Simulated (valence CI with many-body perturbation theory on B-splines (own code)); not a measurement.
**From CI to CI+MBPT in Cm⁸⁸⁺**

Calculated by relativistic CI+MBPT: six valence electrons over a frozen Dirac-Fock core [He], radial functions for each j: 9 s, 9 p, 8 d, 6 f, 3 g, 1 h, with the one-electron correlation potential Σ1 (screened to all orders), the two-electron term Σ2, the three-electron term Σ3, Breit, model QED; selected single and double excitations, second order for the rest, scaled by the run's own slope (own B-spline code, finite nucleus).

No measured spectrum was set against this ion. As an estimate, large intervals hold to a few tenths of a per cent, small ones and those within an open d or f shell to about a per cent. Among the levels kept, up to 1800 cm⁻¹ of a level comes from second order outside the variational space, and about a tenth of that is noise between levels of different J, which matters for small intervals.

Each rung adds one term. CI alone is the Dirac-Coulomb CI over the frozen core; QED comes last and gives the full result, which names the levels. Energies are above (2s^2 2p1/2^2 2p3/2^2) J=2 on the same rung, in × 10³ cm⁻¹.

Levels are named by their leading jj configuration (3d3/2^4 stands for four electrons in 3d with j = 3/2), which in mixed levels can hold well under half, so a name can repeat and another be missing. Letters in brackets count levels of one name in rising energy.

| Level | CI alone | Σ1 | Σ2 | Σ3 | Breit | QED | Full |
| --- | --- | --- | --- | --- | --- | --- | --- |
| (2s^2 2p1/2^2 2p3/2^2) J=0 | 576.43 | +0.01 | +3.42 | -0.42 | +158.83 | -0.37 | 737.91 |
| (2s^2 2p1/2 2p3/2^3) J=1 | 39746 | +4.20 | +1.96 | -1.66 | -403.94 | +16.19 | 39363 |
| (2s^2 2p1/2 2p3/2^3) J=2 | 40021 | +4.20 | +2.00 | -1.93 | -549.65 | +16.22 | 39492 |
| (2s 2p1/2^2 2p3/2^3) J=2 | 44897 | -0.55 | -3.80 | -3.56 | -135.24 | -354.83 | 44399 |
| (2s 2p1/2^2 2p3/2^3) J=1 | 45841 | -0.55 | -5.09 | -5.03 | -66.25 | -355.62 | 45409 |
| (2s^2 2p3/2^4) J=0 | 80122 | +8.40 | +5.55 | -3.40 | -821.61 | +29.47 | 79340 |
| (2s 2p1/2 2p3/2^4) J=0 | 84812 | +3.66 | +1.20 | -4.54 | -508.86 | -340.18 | 83964 |
| (2s 2p1/2 2p3/2^4) J=1 | 85274 | +3.65 | -1.76 | -5.16 | -614.77 | -340.19 | 84316 |
| (2p1/2^2 2p3/2^4) J=0 | 91119 | -1.06 | -6.65 | -7.54 | -160.57 | -708.81 | 90234 |
| (2s^2 2p1/2^2 2p3/2 3s) J=2 | 116204 | +1.87 | +1.65 | -2.35 | -154.72 | +50.74 | 116101 |
| (2s^2 2p1/2^2 2p3/2 3s) J=1 | 116301 | +1.87 | +1.94 | -2.35 | -146.25 | +50.67 | 116207 |
| (2s^2 2p1/2^2 2p3/2 3p1/2) J=2 | 117747 | +0.78 | +0.94 | -2.35 | -60.21 | -57.48 | 117628 |
| (2s^2 2p1/2^2 2p3/2 3p1/2) J=1 | 117706 | +0.78 | +1.70 | -2.35 | -16.61 | -57.51 | 117632 |
| (2s^2 2p1/2^2 2p3/2 3p3/2) J=3 | 129232 | +1.77 | +2.15 | -2.35 | -204.48 | -50.04 | 128979 |
| (2s^2 2p1/2^2 2p3/2 3p3/2) J=1 | 129231 | +1.77 | +1.89 | -2.35 | -189.90 | -50.07 | 128992 |
| (2s^2 2p1/2^2 2p3/2 3p3/2) J=2 | 129558 | +1.77 | +0.82 | -2.35 | -179.78 | -50.13 | 129328 |
| (2s^2 2p1/2^2 2p3/2 3p3/2) J=0 | 129810 | +1.77 | +3.92 | -2.35 | -118.74 | -50.14 | 129644 |
| (2s^2 2p1/2^2 2p3/2 3d3/2) J=2 | 130570 | +2.12 | +1.43 | -2.26 | -175.28 | -69.38 | 130326 |
| (2s^2 2p1/2^2 2p3/2 3d3/2) J=3 | 130690 | +2.12 | +2.58 | -2.29 | -219.18 | -69.31 | 130404 |
| (2s^2 2p1/2^2 2p3/2 3d3/2) J=1 | 130699 | +2.12 | +1.68 | -2.28 | -172.10 | -69.36 | 130459 |
| (2s^2 2p1/2^2 2p3/2 3d3/2) J=0 | 130699 | +2.12 | +4.52 | -2.28 | -93.83 | -69.42 | 130540 |
| (2s^2 2p1/2^2 2p3/2 3d5/2) J=4 | 133185 | +2.18 | +3.83 | -2.30 | -258.62 | -63.89 | 132866 |
| (2s^2 2p1/2^2 2p3/2 3d5/2) J=2 | 133300 | +2.18 | +2.02 | -2.29 | -238.07 | -63.84 | 133000 |
| (2s^2 2p1/2^2 2p3/2 3d5/2) J=3 | 133485 | +2.18 | +2.02 | -2.26 | -267.87 | -63.76 | 133156 |
| (2s^2 2p1/2^2 2p3/2 3d5/2) J=1 | 133595 | +2.18 | +2.19 | -2.28 | -210.88 | -63.78 | 133323 |
| (2s^2 2p1/2 2p3/2^2 3s) J=2 [a] | 155942 | +6.09 | +4.42 | -3.44 | -643.35 | +66.79 | 155372 |
| (2s^2 2p1/2 2p3/2^2 3s) J=1 [a] | 156085 | +6.09 | +4.25 | -3.43 | -646.15 | +67.07 | 155512 |
| (2s^2 2p1/2 2p3/2^2 3s) J=3 | 156308 | +6.09 | +3.97 | -3.77 | -840.08 | +67.21 | 155542 |
| (2s^2 2p1/2 2p3/2^2 3s) J=2 [b] | 156396 | +6.09 | +4.29 | -3.77 | -812.40 | +66.94 | 155657 |
| (2s^2 2p1/2 2p3/2^2 3s) J=0 | 156745 | +6.09 | +6.55 | -4.06 | -569.22 | +66.08 | 156250 |
| (2s^2 2p1/2 2p3/2^2 3s) J=1 [b] | 156800 | +6.10 | +4.86 | -4.06 | -598.58 | +66.70 | 156275 |

The middle columns are the shifts that each term adds.

(1) How does the ionisation energy move along the ladder, and which term matters most?

## Answers

(1) CI alone 28724, + Σ1 28725, + Σ2 28725, + Σ3 28725, + Breit 28691, + QED 28683 eV. The largest step is Breit, -34 eV. NIST lists 28700 ± 300 eV (theoretical).

Time and hardware: the calculation behind this took 5.5 min of wall time on one thread of Intel Xeon at 2.3 GHz. The host was shared with other jobs.
